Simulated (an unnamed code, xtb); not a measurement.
## C3H9NaSi: 5 structures ranked

5 gas-phase structures of C3H9NaSi, found in a search over its isomers (lower ones may exist). Each was relaxed with GFN2-xTB; where two conformers were screened, the lower at r2SCAN-D4/def2-SVP is listed:

A. `CC[Si@H](C)[Na]`, a singlet
B. `C[Si](C)(C)[Na]`, a singlet
C. `CC(C)[SiH2][Na]`, a singlet
D. `CCC[SiH2][Na]`, a singlet
E. `CC[C@H]([Na])[SiH3]`, a singlet

Q: Estimate their order in r2SCAN-D4/def2-SVP energy at these geometries, lowest first.

A: Calculated order at r2SCAN-D4/def2-SVP: B (0.000), A (0.411), D (0.602), C (0.635), E (1.143) eV. Less than 1 kcal/mol parts D and C, so the order within that pair means little.

Energies above the lowest of each column, in eV; the last columns are at PBE-D3(BJ)/def2-SVP geometries and were run for some of them only (a dash: not run or not comparable):

```tsv
structure	GFN2-xTB	HF/STO-3G	r2SCAN-D4/def2-SVP	PBE-D3(BJ)/def2-SVP	CCSD(T)/def2-SVP + ΔMP2/def2-TZVPP
B	0.228	0.000	0.000	0.000	0.000
A	0.201	0.576	0.411	0.353	0.428
D	0.003	0.983	0.602	0.544	0.694
C	0.000	0.988	0.635	0.573	–
E	0.546	1.558	1.143	–	–
```

CCSD(T)/def2-SVP + ΔMP2/def2-TZVPP puts B lowest of those it was run on; GFN2-xTB picks C. Flexible structures stand in one conformer each, not always the lowest. Frequencies (PBE-D3(BJ)/def2-SVP) were run for A, B, D alone. The ΔMP2 step shifts differences by up to 0.237 eV, which makes them less sure. ΔMP2 is the change of the MP2 energy from the smaller to the larger basis.

Over these structures GFN2-xTB departs from r2SCAN-D4/def2-SVP by 0.297 eV on average once a common shift is removed. The r2SCAN-D4/def2-SVP energy: about 5.4 s on a shared host. (unnamed code, xtb 6.7.1.)

Hardware for the timed runs behind this: 2 threads of Intel Xeon at 2.5 GHz (Skylake/Cascade Lake). The machines were shared, and the unnamed code was a development build.
